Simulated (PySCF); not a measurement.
Someone meant to run CASSCF(9,7)/6-31G (PySCF) on C3H6O, charge +1, doublet, geometry from GFN2-xTB (a state made from the parent by changing its charge; the spin is typed, not shown lowest).

PySCF was given this input:
```python
from pyscf import gto, scf, mcscf
import numpy

mol = gto.Mole()
mol.atom = '''
    C    -1.187981   -0.164407   -0.706428
    C    -0.012116    0.000682    0.242360
    C     1.252559    0.160771   -0.585336
    O    -0.070671    0.003979    1.413657
    H    -1.279607   -1.237221   -0.903000
    H    -1.055255    0.361213   -1.649191
    H    -2.076996    0.193541   -0.179144
    H     2.084453   -0.193961    0.029985
    H     1.214372   -0.370172   -1.533670
    H     1.363634    1.232489   -0.777811
'''
mol.basis = '6-31g'
mol.charge = 1
mol.spin = 1
mol.verbose = 4
mol.build()

mf = scf.ROHF(mol)
mf.kernel()
mc = mcscf.CASSCF(mf, 7, 9)
mc.fix_spin_(ss=0.75)
mc.max_cycle_macro = 1
mc.kernel()
occ = numpy.linalg.eigvalsh(mc.fcisolver.make_rdm1(mc.ci, mc.ncas, mc.nelecas))[::-1]
ss = mc.fcisolver.spin_square(mc.ci, mc.ncas, mc.nelecas)[0]
print('natural occupations', occ.round(4), ' <S^2>', round(ss, 4))
```

It wrote (shortened):

```
max_cycle_macro = 1
max_cycle_micro = 4
conv_tol = 1e-07
conv_tol_grad = None
orbital rotation max_stepsize = 0.02
orbital rotation threshold for CI restart = 0.01
augmented hessian ah_max_cycle = 30
augmented hessian ah_conv_tol = 1e-12
augmented hessian ah_linear dependence = 1e-14
augmented hessian ah_level shift = 1e-08
augmented hessian ah_start_tol = 2.5
augmented hessian ah_start_cycle = 3
augmented hessian ah_grad_trust_region = 3
kf_trust_region = 3
kf_interval = 4
ci_response_space = 4
ci_grad_trust_region = 3
with_dep4 0
natorb = False
canonicalization = True
sorting_mo_energy = False
ao2mo_level = 2
internal_rotation = False
******** <class 'pyscf.fci.addons.SpinPenaltyFCISolver'> ********
max. cycles = 50
conv_tol = 1e-08
davidson only = True
linear dependence = 1e-12
level shift = 0.001
max iter space = 12
nroots = 1
pspace_size = 400
spin = None
CASCI E = -191.547635319310  S^2 = 0.7500000
Set conv_tol_grad to 0.000316228
macro iter   1 ( 21 JK    4 micro), CASSCF E = -191.551511143639  dE = -3.87582433e-03  S^2 = 0.7500000
               |grad[o]|=0.0095  |grad[c]|=0.0109  |ddm|=0.0284  |maxRot[o]|= 0.27
1-step CASSCF not converged,   1 macro ( 21 JK   4 micro) steps
CASSCF canonicalization
Density matrix diagonal elements [1.99968926e+00 1.98830852e+00 1.99967822e+00 1.99660909e+00
 1.00327929e+00 1.18969340e-02 5.38690380e-04]
CASSCF energy = -191.551511143639
CASCI E = -191.551511143639  E(CI) = -17.6519954895741  S^2 = 0.7500000
natural occupations [1.9997e+00 1.9997e+00 1.9974e+00 1.9884e+00 1.0025e+00 1.1800e-02
 5.0000e-04]  <S^2> 0.75
```

Task: What went wrong, and how is it mended?

Result: max_cycle_macro is too small. The run doesn't converge: `1-step CASSCF not converged,   1 macro ( 21 JK   4 micro) steps`. Mend: leave the default.
```diff
 mc.fix_spin_(ss=0.75)
-mc.max_cycle_macro = 1
 mc.kernel()
```
The mended run converges to -191.62743 Eh.
